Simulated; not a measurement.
The gradient vanishes at this geometry of WF2Cl4 (point group C2v).

```xyz
7

W     -0.0277    -0.0277     0.0000
Cl    -0.0921    -0.0921     2.2794
Cl    -0.0921    -0.0921    -2.2794
Cl     2.2417    -0.0815     0.0000
Cl    -0.0815     2.2417     0.0000
F     -1.8797    -0.0685     0.0000
F     -0.0685    -1.8797     0.0000
```
Charge 0, spin multiplicity 1.

**Question.** Is this stationary point a minimum or a saddle point for PBE0/def2-TZVP with def2 ECPs, restricted? Give the evidence from the Hessian.

**Answer.** Minimum. Modes (cm⁻¹): 94, 96, 107, 174, 181, 189 (the lowest ones). Another start of this set ends 5.44 kJ/mol lower at this level (octahedral, trans Cl/Cl, Cl/Cl, F/F; that end against this one: sorted bond angles differing by up to 93°; D4h). Spin–orbit coupling is left out, which matters for heavy atoms.
